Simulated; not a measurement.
Mulliken charges of C2H4AlCl (`C=[CH][AlH][Cl]`) from r2SCAN/def2-TZVPP (PBE0-D4/def2-TZVP geometry).

```json
{"atom": "C1", "x (Å)": "-0.361", "y (Å)": "1.304", "z (Å)": "-0.311", "charge (e)": "-0.104"}
{"atom": "C2", "x (Å)": "0.456", "y (Å)": "0.479", "z (Å)": "0.350", "charge (e)": "-0.305"}
{"atom": "Al3", "x (Å)": "0.280", "y (Å)": "-1.437", "z (Å)": "0.213", "charge (e)": "0.599"}
{"atom": "Cl4", "x (Å)": "-1.264", "y (Å)": "-2.156", "z (Å)": "-1.023", "charge (e)": "-0.281"}
{"atom": "H5", "x (Å)": "-1.156", "y (Å)": "0.930", "z (Å)": "-0.951", "charge (e)": "0.086"}
{"atom": "H6", "x (Å)": "-0.277", "y (Å)": "2.387", "z (Å)": "-0.247", "charge (e)": "0.078"}
{"atom": "H7", "x (Å)": "1.227", "y (Å)": "0.936", "z (Å)": "0.971", "charge (e)": "0.070"}
{"atom": "H8", "x (Å)": "1.188", "y (Å)": "-2.500", "z (Å)": "0.942", "charge (e)": "-0.143"}
```

Q: By hand: the dipole of these point charges (1 e Å = 4.8032 D).

A: Σ q r = (0.216, 0.153, 0.173) e Å, of length 0.316 e Å = 1.52 D.

Q: How does the dipole of the full density compare? (An estimate is asked.)

A: The calculation gave: (0.173, 0.306, 0.138) e Å, 1.81 D; the point charges give 0.84 times that, at 25° from its direction.

Point charges leave out the atoms' own dipoles, such as those of lone pairs, and Mulliken's split depends on the basis, so the two needn't agree.

Wall-clock times of runs on this molecule (8 atoms): PBE0-D4/def2-TZVPP single point, 3.5 s; PBE0-D4/def2-TZVP relaxation, 25 s; PBE0-D4/def2-TZVP vibrational analysis, 2.1 min. They ran on 2 threads (processor not recorded). The program was a development build.
